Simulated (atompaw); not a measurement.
## Scattering properties, PAW (atompaw) potential for radium

radium, PAW, made with atompaw 4.2.0.5 (LDA (PW92), scalar-relativistic). Core [Rn], reference 6d0 7s1 7p0 (charge +1). Waves: 7s (bound): rc 3.00 bohr; 7s channel at -0.05 Ry: rc 3.00 bohr; 7p (bound, empty): rc 3.00 bohr; 7p channel at 0.45 Ry: rc 3.00 bohr; 6d (bound, empty): rc 3.00 bohr; 6d channel at 0.55 Ry: rc 3.00 bohr. Local part: troulliermartins scheme with l = 3 at -0.5 Ry, radius 2.70 bohr. Core correction: smooth core density matched at 2.85 bohr. Augmentation charge: sinc compensation charge, radius 2.90 bohr; PAW radius 3.00 bohr; waves and projectors: custom polynom vanderbiltortho.

The phase is arctan(r·u′/u) with u = r·R(r), unwrapped; energies in Ry, scanned from -3 to 5 Ry. A pole is an energy at which the radial function vanishes at the test radius. The pseudo phase is shifted by a multiple of π to meet the all-electron one at the reference energy, and phase errors are pseudo minus all-electron; the curves can meet again beyond the range given. Levels narrower than the energy grid can be missing from the lists of poles.

| channel | radius (bohr) | reference energy (Ry) | poles, all-electron | poles, pseudo | unbroken range about the reference energy with phases within 0.05 rad | phase error 1 Ry above the reference energy (rad) |
| --- | --- | --- | --- | --- | --- | --- |
| s | 3.02 | -0.58 | -2.86, 2.96 | -2.88, 2.26, 2.95 | below 2.2 | -0.000 |
| p | 3.02 | -0.35 | -1.20, 4.74 | -1.20, 4.61 | the whole range | +0.000 |
| d | 3.02 | -0.46 | 1.01 | 1.01 | below 3.0 | +0.000 |

Note: ghost states, extra bound levels that the all-electron valence spectrum of the same l lacks: s at -41.1 eV, p at -22.4 eV. A true bound ghost makes a file unfit for plane-wave use.

Phases in the p channel:

```tsv
E (Ry)	all-electron	pseudo
-3.00	1.280	1.279
-2.52	1.172	1.171
-2.04	0.651	0.643
-1.56	-1.325	-1.327
-1.08	-1.609	-1.609
-0.60	-1.712	-1.712
-0.12	-1.796	-1.796
0.36	-1.905	-1.905
0.84	-2.115	-2.115
1.32	-2.734	-2.735
1.80	-3.888	-3.891
2.28	-4.342	-4.345
2.76	-4.506	-4.508
3.24	-4.589	-4.592
3.72	-4.641	-4.645
4.20	-4.679	-4.684
4.68	-4.709	-4.717
```

Run time: the atompaw run behind this took 7.2 s of wall time on one thread (processor not recorded).
